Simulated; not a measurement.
System: ytterbium atom, Yb (charge 0, singlet).

Total electronic energies in hartree. Cores are frozen in MP2, double hybrids, RPA and coupled cluster. Open shells: UHF or UKS. Spin-orbit coupling is left out. The frozen core is the preceding noble-gas configuration, with the filled d and f shells of earlier blocks. Past Kr the def2 sets carry scalar-relativistic core potentials. Basis-set limits of correlation are two-point, X^-3; Hartree-Fock from the larger set.

| level | program | energy (Eh) |
|---|---|---|
| HF/def2-SVP | unnamed code | -1155.65196 |
| PBE/def2-TZVP | unnamed code | -1159.61801 |
| BLYP/def2-TZVP | unnamed code | [?] |
| revPBE/def2-TZVP | unnamed code | -1159.67994 |
| B97M-V/def2-TZVP | unnamed code | -1158.02078 |
| B3LYP/def2-TZVP | unnamed code | -1159.37079 |
| PBE0/def2-TZVP | unnamed code | [?] |
| BHLYP/def2-TZVP | unnamed code | -1158.56564 |
| r2SCANh/def2-TZVP | unnamed code | -1158.70380 |
| CAM-B3LYP/def2-TZVP | unnamed code | [?] |
| LC-wPBE/def2-TZVP | unnamed code | -1159.58978 |
| wB97X-V/def2-TZVP | unnamed code | -1159.26147 |
| wB97X/def2-TZVP | unnamed code | -1159.39637 |
| B2GP-PLYP/def2-TZVP | unnamed code | -1157.82148 |
| B2PLYP/def2-TZVP | unnamed code | -1158.15942 |
| PBE-QIDH/def2-TZVP | unnamed code | -1157.97096 |
| MP2/def2-TZVPP | unnamed code | -1156.46847 |
| MP2/def2-QZVPP | unnamed code | -1156.52678 |
| SCS-MP2/def2-TZVPP | unnamed code | -1156.35938 |
| SCS-MP2/def2-QZVPP | unnamed code | -1156.41193 |
| CCSD/def2-TZVPP | unnamed code | -1156.36244 |
| CCSD(T)/def2-SVP | unnamed code | -1156.05178 |
| CCSD(T)/CBS(def2-TZVPP,def2-QZVPP) | unnamed code | -1156.4849 |

### Question
What belongs in the gaps?

### Answer

- BLYP/def2-TZVP, energy (Eh): -1159.43852
- PBE0/def2-TZVP, energy (Eh): -1159.22832
- CAM-B3LYP/def2-TZVP, energy (Eh): -1159.25308

The program is an electronic-structure code.
